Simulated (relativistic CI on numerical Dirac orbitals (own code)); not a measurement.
# Level scheme of No IV

These numbers are calculated, not measured: Dirac-Coulomb-Breit CI, orbitals from a KLI potential per configuration, model QED, valence Slater integrals scaled by 0.75 (own radial code, finite nucleus).

Configuration list (outside the closed core [Rn]): 5f13.

The lowest level is 5f13 2F°_7/2, with 100 % of that term; Hund's rules for 5f13 give 2F° with J = 7/2, in agreement.

```csv
No.,Configuration,Term,J,E (cm⁻¹),%,Lifetime (s)
1,5f13,2F°,7/2,0.0,100,
2,5f13,2F°,5/2,18120.6,100,1.09e-02
```

Energies count from the lowest computed level; ° marks odd parity; lifetimes are radiative, by E1, M1, E2, M2 decay to levels of this space only.

The mean weight of the leading LS term, summed over parents, in these 2 levels is 100 %, and that of the leading jj configuration (from the same eigenvectors) 100 %.

One configuration and one scale for all Slater integrals: terms of lower spin can come out thousands of cm⁻¹ low, and their order can be wrong.

Cost: the calculation behind this took 0.12 s on one thread (processor not recorded).
